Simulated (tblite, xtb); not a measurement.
C₇H₁₅, charge +1, singlet, geometry from GFN2-xTB (a state made from the parent by changing its charge). Base run: GFN1-xTB (xtb 6.7.1).

The xtb input:
```
$ xtb mol.xyz --gfn 1 --chrg 1 --json

# file mol.xyz
22

C      3.27790449    -0.65878401    -0.14797488
C      2.41774014     0.44606311     0.19199550
C      1.25602984     0.34861045     1.00834560
C      0.27062355     0.08915205    -0.20998507
C     -1.16049125     0.16520136     0.33253252
C     -2.14559744    -0.15446643    -0.79515247
C     -3.57157510    -0.09230389    -0.25876775
H      2.94274901    -1.61649620     0.24357982
H      4.26082959    -0.42724700     0.28846558
H      3.48590244    -0.71398444    -1.21984346
H      2.64177690     1.40622676    -0.26336795
H      1.21970069    -0.50582601     1.67946187
H      0.95319400     1.26817544     1.50237319
H      0.38869201     0.83947392    -0.99259473
H      0.45664350    -0.89866102    -0.62901747
H     -1.36515437     1.16326665     0.72007792
H     -1.28828776    -0.55153607     1.14423538
H     -2.02750996     0.56441334    -1.60688440
H     -1.94758475    -1.15130467    -1.19123823
H     -3.80176570     0.89933724     0.12135135
H     -4.26703095    -0.32196232    -1.06197173
H     -3.71995989    -0.81471128     0.53941242
```

Programs used: tblite, xtb; a row that names a program was run with it.

Each row names what was changed in the base input (with any setting that the change needs).

| change | ΔE vs base (kJ/mol) | HOMO-LUMO gap (eV) | G_solv (kcal/mol) | SCF cycles |
|---|---|---|---|---|
| base | 0.00 | 1.57 | - | 11 |
| program = tblite; method = gfn1 | 0.00 | - | - | - |
| alpb = ch2cl2 | ___ | ___ | ___ | 10 |
| program = tblite; method = gfn1; option = --spin-polarized | 0.00 | - | - | - |
| program = tblite; method = gfn1; option = (--efield, 0,0,0.1) | -0.69 | - | - | - |
| program = tblite; method = gfn1; option = (--guess, eeq) | 0.00 | - | - | - |
| acc = 30 | 0.00 | 1.57 | - | 8 |
| alpb = chcl3 | ___ | ___ | ___ | 10 |

### Question
Fill in the missing entries.

### Answer

- alpb = ch2cl2, ΔE vs base (kJ/mol): -195.2
- alpb = ch2cl2, HOMO-LUMO gap (eV): 2.17
- alpb = ch2cl2, G_solv (kcal/mol): -47.42
- alpb = chcl3, ΔE vs base (kJ/mol): -181.4
- alpb = chcl3, HOMO-LUMO gap (eV): 2.11
- alpb = chcl3, G_solv (kcal/mol): -43.99

ALPB and GBSA are two models with their own fitted parameters for each solvent, which aren't always the measured dielectric constant.
